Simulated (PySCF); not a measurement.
C₅H₁₁O₃Si, doublet, geometry from GFN2-xTB. Base run: PySCF with PBE/STO-3G.

Input for PySCF:
```python
from pyscf import gto, scf, dft

mol = gto.Mole()
mol.atom = '''
    C     0.47476788   -2.15767807   -1.56865072
    O     0.80322753   -1.02794851   -0.92492147
    Si    0.02154072   -0.05661677    0.12718505
    C     1.37571237    1.10657994    0.72739875
    C     2.53830538    1.32150269    0.13107463
    O    -0.64717686   -0.99982879    1.26172933
    C    -1.57739484   -0.65372354    2.25215674
    O    -1.24207203    0.76191139   -0.51812243
    C    -1.23165743    1.67283186   -1.58370268
    H     1.27888309   -2.64535900   -2.08605400
    H    -0.43987139   -2.66479993   -1.33060450
    H     1.16151296    1.66261778    1.63380699
    H     3.26901247    2.01593753    0.51732368
    H     2.80765437    0.79738726   -0.77027418
    H    -2.00793395   -1.57817947    2.63801828
    H    -2.36620977   -0.02398826    1.83973178
    H    -1.08123893   -0.11888479    3.06518723
    H    -2.25649335    2.01185881   -1.73804020
    H    -0.86368693    1.19698658   -2.49529489
    H    -0.59342822    2.52890795   -1.35353480
'''
mol.basis = 'sto-3g'
mol.spin = 1
mol.verbose = 3
mol.build()

mf = dft.UKS(mol)
mf.xc = 'pbe'
mf.kernel()
mf.analyze()
```

Each row names what was changed in the base input (with any setting that the change needs).

```json
[
 {"change": "base", "ΔE vs base (mEh)": "0.000", "grid points": "239904", "electrons on the grid": "78.99997"},
 {"change": "grids.prune = off", "ΔE vs base (mEh)": "0.000", "grid points": "382024", "electrons on the grid": "78.99998"},
 {"change": "grids.atom_grid = (99, 590)", "ΔE vs base (mEh)": "-0.008", "grid points": "645552", "electrons on the grid": "79.00000"},
 {"change": "grids.level = 0", "ΔE vs base (mEh)": "-84.388", "grid points": "17136", "electrons on the grid": "79.01141"},
 {"change": "grids.atom_grid = (75, 302)", "ΔE vs base (mEh)": "0.010", "grid points": "289920", "electrons on the grid": "78.99995"},
 {"change": "grids.radi_method = gauss_chebyshev", "ΔE vs base (mEh)": "0.000", "grid points": "234168", "electrons on the grid": "78.99997"},
 {"change": "grids.level = 1", "ΔE vs base (mEh)": "-0.036", "grid points": "75048", "electrons on the grid": "78.99985"},
 {"change": "grids.becke_scheme = stratmann", "ΔE vs base (mEh)": "-0.016", "grid points": "239904", "electrons on the grid": "78.99999"},
 {"change": "grids.prune = dft.gen_grid.treutler_prune", "ΔE vs base (mEh)": "0.004", "grid points": "208296", "electrons on the grid": "78.99997"},
 {"change": "grids.atom_grid = (150, 974)", "ΔE vs base (mEh)": "-0.007", "grid points": "1612800", "electrons on the grid": "79.00000"},
 {"change": "grids.level = 7", "ΔE vs base (mEh)": "-0.007", "grid points": "1331432", "electrons on the grid": "79.00000"}
]
```

Open shells are given as the SCF converged; they aren't shown to be the lowest states, and a large step between rows can be another state.
